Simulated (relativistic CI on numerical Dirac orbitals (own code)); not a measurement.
Calculated at this level of theory: Dirac-Coulomb-Breit CI, KLI orbitals optimised for each configuration, QED by a radiative potential, unscaled Slater integrals (own radial code, finite nucleus).

CI space (outside the closed core [Ar] 3d10): 4s²4p⁶4d¹⁰, 4s²4p⁶4d⁹4f, 4s²4p⁵4d¹⁰4f, 4s4p⁶4d¹⁰4f, 4s²4p⁶4d⁹5s, 4s²4p⁶4d⁹5p, 4s²4p⁶4d⁹5d, 4s²4p⁵4d¹⁰5s, 4s²4p⁶4d⁹5f, 4s²4p⁵4d¹⁰5p, 4s²4p⁶4d⁹5g, 4s²4p⁶4d⁹6s, 4s²4p⁵4d¹⁰5d, 4s²4p⁶4d⁹6p, 4s4p⁶4d¹⁰5s, 4s²4p⁵4d¹⁰5f, 4s²4p⁶4d⁹6d, 4p⁶4d¹⁰4f², 4p⁶4d⁹4f³, 4p⁵4d¹⁰4f³, 4p⁶4d⁹4f²5s, 4p⁶4d⁹4f²5p, 4p⁶4d⁹4f²5d. Double excitations out of closed p, d and f shells are left out; levels of such configurations are missing from the list, as are those of other unlisted configurations, and high levels can miss mixing partners. These lack a partner that the ground configuration has and come out too high: 4s²4p⁵4d¹⁰5s, 4s²4p⁶4d⁹5f, 4s²4p⁵4d¹⁰5p, 4s²4p⁶4d⁹5g, 4s²4p⁶4d⁹6s.

At this charge energies of transitions that change n are usually good to better than 1 %, and those within a shell (Δn = 0) to a few per cent.

Outline of the computed level scheme of Cn LXVII. Lowest level of each configuration: 4s²4p⁶4d¹⁰ ¹S0 at 0.00 eV; 4s²4p⁶4d⁹4f ³P°0 at 376.68 eV; 4s²4p⁵4d¹⁰4f ³D1 at 895.40 eV; 4s²4p⁶4d⁹5s ³D3 at 1234.67 eV; 4s²4p⁶4d⁹5p ³P°2 at 1347.74 eV; 4s²4p⁵4d¹⁰5s ³P°2 at 1750.72 eV.

Some strong electric-dipole decays among the lowest 45 levels: 4s²4p⁵4d¹⁰4f ³G3 → 4s²4p⁶4d⁹4f ³H°4 (4.1e+13 s⁻¹); 4s²4p⁶4d⁹5p ¹P°1 → 4s²4p⁶4d¹⁰ ¹S0 (4.0e+13 s⁻¹); 4s²4p⁵4d¹⁰4f ³F2 → 4s²4p⁶4d⁹4f ³F°2 (2.4e+13 s⁻¹); 4s²4p⁵4d¹⁰5s ¹P°1 → 4s²4p⁶4d¹⁰ ¹S0 (2.3e+13 s⁻¹); 4s²4p⁶4d⁹5p ³D°1 → 4s²4p⁶4d¹⁰ ¹S0 (2.2e+13 s⁻¹); 4s²4p⁵4d¹⁰4f ³F2 → 4s²4p⁶4d⁹4f ³G°3 (2.0e+13 s⁻¹); 4s²4p⁵4d¹⁰4f ³G3 → 4s²4p⁶4d⁹4f ³G°3 (1.6e+13 s⁻¹); 4s²4p⁶4d⁹4f ¹P°1 → 4s²4p⁶4d¹⁰ ¹S0 (1.4e+13 s⁻¹).

LS names give the leading component of a level, which can be under half, so a name can repeat, a term be missing and a line seem to break the LS rules.

Run time: the calculation behind this took 4.3 s of wall time on one thread of Intel Xeon Platinum 8375C (Ice Lake). The host was shared with other jobs, which can slow a run.
